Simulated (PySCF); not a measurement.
C₂H₄FNOSi, SMILES [Si@@H](F)(C)OC#N. Atoms are numbered in the order given.

```xyz
10

C     -2.2453     0.2600     0.5300
Si    -0.4885    -0.2762     0.5807
F     -0.3288    -1.8027     0.0820
O      0.3105     0.6937    -0.5747
C      1.5709     0.8378    -0.7424
N      2.7081     0.9961    -0.9153
H     -2.8589    -0.3570     1.2035
H     -2.6416     0.1607    -0.4919
H     -2.3369     1.3121     0.8392
H      0.2407    -0.1347     1.8598
```
Charge 0, spin multiplicity 1.

Geometry optimised at PBE0-D3(BJ)/def2-SVP. The structure was generated by enumeration; whether it is a known compound was not checked. One conformer was computed; it need not be the lowest.

Two levels are set side by side: PBE/pcSseg-1 (PySCF) and B3LYP/pcSseg-1 (PySCF). GIAO shifts against CFCl3 (¹⁹F), H2O (¹⁷O), NH3 (¹⁵N), TMS (²⁹Si), TMS (¹H), TMS (¹³C) at the same level; non-relativistic, no solvent, atoms listed together averaged. Differences are taken from unrounded values.

```json
[
 {"quantity": "δ(¹³C) of C1 (ppm)", "B3LYP": "-0.6"},
 {"quantity": "δ(²⁹Si) of Si2 (ppm)", "B3LYP": "3.4"},
 {"quantity": "δ(¹⁹F) of F3 (ppm)", "B3LYP": "-160.5"},
 {"quantity": "δ(¹⁷O) of O4 (ppm)", "B3LYP": "82.8"},
 {"quantity": "δ(¹³C) of C5 (ppm)", "B3LYP": "114.5"},
 {"quantity": "δ(¹⁵N) of N6 (ppm)", "B3LYP": "191.2"},
 {"quantity": "δ(¹H) of H10 (ppm)", "B3LYP": "5.35"}
]
```

### Question
What does PBE give, and how far is it from B3LYP? (Estimate from the structure and the level; the computed values follow.)

### Answer

```
quantity                 PBE  PBE minus B3LYP
--------------------  ------  ---------------
δ(¹³C) of C1 (ppm)      -0.4              0.2
δ(²⁹Si) of Si2 (ppm)    10.7              7.3
δ(¹⁹F) of F3 (ppm)    -173.0            -12.5
δ(¹⁷O) of O4 (ppm)      94.2             11.4
δ(¹³C) of C5 (ppm)     111.3             -3.2
δ(¹⁵N) of N6 (ppm)     187.0             -4.2
δ(¹H) of H10 (ppm)      5.68             0.34
```

Rough cost on one machine, each run with all the roots and properties that it gave: B3LYP against PBE within a factor of 2.
